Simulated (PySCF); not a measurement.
How methods differ on the ionisation energy of Hs⁹⁰⁺

Hs⁹⁰⁺ [Ar] → Hs⁹¹⁺ [Ne] 3s2 3p5 [3p1/2^2 3p3/2^3, M_J = 3/2], as a difference of total energies. Computed with PySCF 2.14 in an uncontracted even-tempered set (17 s from 42 bohr⁻², ratio 2.4; 15 p from 54 bohr⁻², ratio 2.4; 4 d from 190 bohr⁻², ratio 2.6; 4 f from 280 bohr⁻², ratio 2.6), with the two-component X2C-1e Hamiltonian. Correlated levels: 1s2 frozen; the 44 highest virtual spinors dropped. "Screened" scales the spin-orbit matrix elements by Boettger's factors to mimic the two-electron term; Breit and QED terms are absent.

| method | ionisation energy (eV) |
| --- | --- |
| GHF (spin-free) | 14813.2 |
| GMP2 (spin-free) | 14814.6 |
| GHF (screened spin-orbit) | 14233.2 |
| GMP2 (screened spin-orbit) | 14234.6 |

Breit and QED terms and the two-electron picture change are absent.

The spin-free rows lack the spin-orbit shift.

For comparison: 14200 ± 300 eV (theoretical estimate listed by NIST; NIST Atomic Spectra Database, ionization energies).
